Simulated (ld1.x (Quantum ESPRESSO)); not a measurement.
The numbers below are computed, except where a source is named.
Hardness and transferability of assorted potentials

Generated with ld1.x 7.5 (TM, RRKJ, ultrasoft, PAW), atompaw 4.2 or ONCVPSP 4.0.1. The cutoff is in Ry: for ld1.x and atompaw files where the sum of valence levels is converged to 10 mRy in a Bessel basis, for ONCV files where the hardest occupied wave has 1 mHa per electron of residual kinetic energy. The error is the largest all-electron minus pseudo excitation energy over each file’s own four to seven test configurations (ionisations up to +4, promotions, holes and added fractions of an electron), all of which were solved. The labels leave out finer settings (local radius, basis sizes, second energies), which also bear on the numbers. Spin-polarised tests are not counted. The rows are a selection from randomly drawn settings: files with unsolved tests, undetermined cutoffs or missed reference levels are left out.

```tsv
element	potential	cutoff (Ry)	largest error (meV)	bound ghosts
As	RRKJ, LDA (PZ), scalar-relativistic, rc 1.30/1.75/1.15 (spd), local s, core correction no, reference 3d10 4s2 4p3	180	+29	none
Pd	PAW, PBE, scalar-relativistic, rc 2.70/3.40/1.75 (spd), local smoothed, core correction yes, reference 4d10 5s0 5p0	35	-574	none
Ta	TM, PBE, scalar-relativistic, rc 2.70/3.15/1.60 (spd), local p, core correction no, reference 5d3 6s1.5 6p0	25	+63	none
Bk	TM semilocal, PBE, scalar-relativistic, rc 3.60/3.80/4.20/1.25 (spdf), local d, core correction no, reference 5f9 6d0 7s2 7p0	160	-294	none
```

(1) Fill in the row for Se: TM semilocal, PW91, scalar-relativistic, rc 1.45/1.50 (sp), local p, core correction yes, reference 4s2 4p3.

Results:

(1) cutoff 40 Ry, largest error -31 meV, bound ghosts: none.

Cost: 5 timed runs behind this needed 0.94 to 3.1 s of wall time each (median 1.4 s), on one thread (processor not recorded).
